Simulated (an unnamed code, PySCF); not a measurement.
CH6GaNO2 (SMILES C[NH][Ga]([OH])[OH]), singlet, geometry from GFN2-xTB (such geometries of metal compounds can be far from the true shape). Base run: CASSCF(4,6)/STO-3G (PySCF).

PySCF was given this input:
```python
from pyscf import gto, scf, mcscf
import numpy

mol = gto.M(
    atom='''
Ga   -0.05753495   -0.00710497    0.36703439
N     0.73593790   -0.62002411   -1.19877660
C     0.30374753   -0.09965595   -2.49372270
H     0.85316417   -1.62864739   -1.24016339
H    -0.55458100   -0.63344400   -2.91224195
H     1.13699984   -0.16887477   -3.19821891
H     0.03470078    0.94907228   -2.37605480
O    -1.08207820    1.40325845    0.33528768
H    -1.37112639    1.74391785    1.18210983
O     0.30719597   -0.62381279    1.96116171
H     0.90943322   -1.33923092    2.14868018
''',
    basis='sto-3g',
    verbose=4,
)

mf = scf.RHF(mol)
mf.kernel()
mc = mcscf.CASSCF(mf, 6, 4)
mc.fix_spin_(ss=0.0)
mc.kernel()
occ = numpy.linalg.eigvalsh(mc.fcisolver.make_rdm1(mc.ci, mc.ncas, mc.nelecas))[::-1]
ss = mc.fcisolver.spin_square(mc.ci, mc.ncas, mc.nelecas)[0]
print('natural occupations', occ.round(4), ' <S^2>', round(ss, 4))
```

Programs used: unnamed code, PySCF; a row that names a program was run with it.

Variants of this job, named by their change:

```csv
change,ΔE vs base (mEh),natural occupations,<S^2> of the state,outcome
base,0.000,1.98 1.97 0.03 0.02 0.00 0.00,0.00,converged
orbitals = fixed (CASCI); correction = SC-NEVPT2,-190.0,2.00 1.99 0.01 0.00 0.00 0.00,0.00,converged
code = unnamed,6.428,-,-,converged
start = MP2 natural orbitals,-,-,-,not converged
"active space = 8 electrons, 9 orbitals",…,…,0.00,converged
"active space = 6 electrons, 8 orbitals",…,…,0.00,converged
"active space = 2 electrons, 2 orbitals",23.441,1.97 0.03,0.00,converged
"active space = 10 electrons, 9 orbitals",…,…,0.00,converged
correction = SC-NEVPT2,-194.9,1.98 1.97 0.03 0.02 0.00 0.00,0.00,converged
fix_spin_ = off,0.000,1.98 1.97 0.03 0.02 0.00 0.00,0.00,converged
solver = newton,1.054,1.98 1.97 0.03 0.02 0.00 0.00,0.00,converged
```

Complete the blanks.


- active space = 8 electrons, 9 orbitals, ΔE vs base (mEh): -31.659
- active space = 8 electrons, 9 orbitals, natural occupations: 1.98 1.98 1.97 1.94 0.07 0.02 0.02 0.02 0.00
- active space = 6 electrons, 8 orbitals, ΔE vs base (mEh): -9.719
- active space = 6 electrons, 8 orbitals, natural occupations: 1.98 1.98 1.94 0.07 0.02 0.02 0.00 0.00
- active space = 10 electrons, 9 orbitals, ΔE vs base (mEh): -41.198
- active space = 10 electrons, 9 orbitals, natural occupations: 1.98 1.97 1.97 1.97 1.92 0.10 0.05 0.02 0.02

Active orbitals are taken around the Fermi level unless the row says otherwise; CASSCF can end in different local minima, and two programs can end on different orbitals. State-averaged rows give the lowest state.
